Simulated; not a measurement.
Values are calculated unless marked as measured or tabulated.
Og, configuration [Rn] 5f14 6d10 7s1.5 7p6 6f0.5 (fractional occupations, a model configuration).

Code: a radial shooting solver on a logarithmic mesh with Libxc functionals. Model: scalar-relativistic Kohn-Sham, LDA (Slater exchange, Perdew-Zunger correlation), spin-unpolarised, spherical densities, point nucleus.

Energy parts (eV):
| part | energy |
|---|---|
| total | -1482059.77 |
| kinetic | 2151982.63 |
| electron-nucleus | -4126361.80 |
| Hartree | 512303.12 |
| exchange-correlation | -19983.71 |

Orbitals (lengths in bohr, moments of r in powers of bohr; <r^-3> diverges for s and p1/2; r(90%) holds 90 % of the orbital's charge):
| orbital | occ. | eigenvalue (eV) | <r^-3> | r(90%) | <r^2> |
|---|---|---|---|---|---|
| 1s | 2 | -225888.4 | - | 0.0168 | 0.0001119 |
| 2s | 2 | -47385.40 | - | 0.0584 | 0.001622 |
| 2p | 6 | -33518.97 | 151500 | 0.0640 | 0.001859 |
| 3s | 2 | -12863.79 | - | 0.143 | 0.01077 |
| 3p | 6 | -9205.500 | 40880 | 0.164 | 0.01391 |
| 3d | 10 | -7341.067 | 3265 | 0.157 | 0.01203 |
| 4s | 2 | -3792.107 | - | 0.295 | 0.04816 |
| 4p | 6 | -2616.735 | 12150 | 0.344 | 0.06475 |
| 4d | 10 | -1909.879 | 921.3 | 0.363 | 0.07009 |
| 4f | 14 | -1283.432 | 216.1 | 0.353 | 0.06247 |
| 5s | 2 | -1055.622 | - | 0.567 | 0.1820 |
| 5p | 6 | -659.1574 | 3636 | 0.675 | 0.2565 |
| 5d | 10 | -395.8606 | 248.1 | 0.768 | 0.3243 |
| 6s | 2 | -231.8069 | - | 1.11 | 0.7028 |
| 5f | 14 | -159.4790 | 45.70 | 0.909 | 0.4308 |
| 6p | 6 | -116.8295 | 847.3 | 1.41 | 1.114 |
| 6d | 10 | -40.8024 | 41.76 | 1.88 | 1.899 |
| 7s | 1.5 | -33.1959 | - | 2.49 | 3.441 |
| 7p | 6 | -10.8648 | 103.9 | 3.79 | 7.593 |
| 6f | 0.5 | -0.2862 | 0.00008990 | 36.0 | 781.6 |

The highest occupied level is 6f at -0.286 eV. Summed over all electrons, <r^2> = 482.1 bohr^2, which gives a Langevin (diamagnetic) susceptibility term of -382 x 10^-6 cm^3/mol.

The run behind this needed 0.35 s (wall time) on one thread (processor not recorded).
